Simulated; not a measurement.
Reaction (substitution at a C–O bond): `CC(C)(C)[O][Hf]([F])([F])[F]` + ethanol → `CCOC(C)(C)C` + `[OH][Hf]([F])([F])[F]`

Program: an electronic-structure code. Geometries: PBE0-D4/def2-TZVP. ΔE: electronic, gas phase. CCSD(T)/CBS is the MP2 limit (def2-TZVPP, def2-QZVPP) plus CCSD(T) − MP2 in def2-TZVPP, frozen cores. def2 core potentials past Kr. For Hf outer-core shells are correlated without core-valence functions, which leaves a few kJ/mol of doubt a bond. One conformer a species, not always the lowest.

```tsv
species	CCSD/CBS(def2) energy (Eh)
`CC(C)(C)[O][Hf]([F])([F])[F]`	-580.34383
`CCO`	-154.86045
`CCOC(C)(C)C`	-311.87051
`[OH][Hf]([F])([F])[F]`	-423.33051
```

(1) Work out ΔE.

Largest T1 diagnostic among the species: 0.016.

## Answers

(1) ΔE = (-311.87051) + (-423.33051) − (-580.34383) − (-154.86045) = 0.00326 Eh = +8.6 kJ/mol. CCSD(T)/CBS gives +8.5 kJ/mol.

The D4 term adds −3.3 kJ/mol with B3LYP and −1.9 kJ/mol with PBE0; it sums over pairs of atoms, weighted by their polarisabilities, and B3LYP, whose exchange is more repulsive, gets the larger term. At CCSD(T), def2-SVP lies +5.9 kJ/mol from the extrapolated value and def2-TZVPP +3.1 kJ/mol.

B3LYP here is the variant with VWN-RPA as its local correlation; programs differ in this.

Wall times of runs on species here (6 to 21 atoms): PBE0-D4/def2-TZVPP single point (4 runs), 1.2 to 4 s each on 2 to 4 threads, plus one NVIDIA H100 GPU for 2 of the runs; PBE0-D4/def2-TZVP vibrational analysis (2 runs), 41 to 63 s each on 2 to 4 threads. They ran on AMD EPYC 7R13 or Intel Xeon at 2.6 GHz (where recorded). Some hosts and some GPUs were shared, and the program was a development build.
